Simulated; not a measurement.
# Redistribution: C2H4BrF + C2H3F3 → C3H7F + CBrF3

Species: C2H4BrF `CC(F)Br`, singlet; C2H3F3 (1,1,1-trifluoroethane) `CC(F)(F)F`, singlet; C3H7F (2-fluoropropane) `CC(C)F`, singlet; CBrF3 (bromofluoroform) `FC(F)(F)Br`, singlet. The partners trade Br for CH3; both sit on C, so the bond types are kept.

Shapes, held fixed at every level: PBE0-D4/def2-TZVP. Programs: an electronic-structure code. The zero-point and thermal change to 298 K, harmonic and unscaled (PBE0-D4/def2-TZVP), is -1.0 kJ/mol.

(1) Estimate ΔH(298 K) of this reaction.

## Answers

(1) The highest level, CCSD(T)/def2-TZVPP, gives ΔH(298 K) = +47.1 kJ/mol; the levels span +39.9 to +55.1. The column of differences is taken from that level and isn't an error. No measured value is set beside it here. Relativity is left out for Br unless named. Correlated rows may include outer-core shells of Br, which these sets cover unevenly.

| level | kind | ΔH(298 K) (kJ/mol) | less CCSD(T)/def2-TZVPP |
| --- | --- | --- | --- |
| HF/def2-TZVPP | Hartree–Fock | +55.1 | +8.0 |
| SPW92/def2-TZVPP | LDA | +39.9 | -7.2 |
| r2SCAN-D4/def2-TZVPP | meta-GGA | +43.3 | -3.8 |
| B2PLYP/def2-TZVPP | double hybrid | +46.3 | -0.8 |
| MP2/def2-TZVPP | perturbation theory | +47.5 | +0.4 |
| CCSD/def2-SVP | coupled cluster or CI | +46.1 | -1.0 |
| CCSD/def2-TZVPP | coupled cluster or CI | +48.0 | +0.9 |
| CCSD(T)/def2-TZVPP | coupled cluster or CI | +47.1 | 0.0 |

Run times: 24 timed runs behind this (inputs of 5 to 11 atoms) needed 0.7 s to 2.4 min of wall time each (median 4.5 s), on 2 to 4 threads of Arm Neoverse V2 (where recorded). For example: CCSD(T)/def2-SVP single point (4 runs), 1.6 to 7 s each; PBE0-D4/def2-TZVP vibrational analysis (4 runs), 26 s to 2.1 min each. This isn't a like-for-like benchmark. Some hosts were shared with other jobs. The program was a development build.
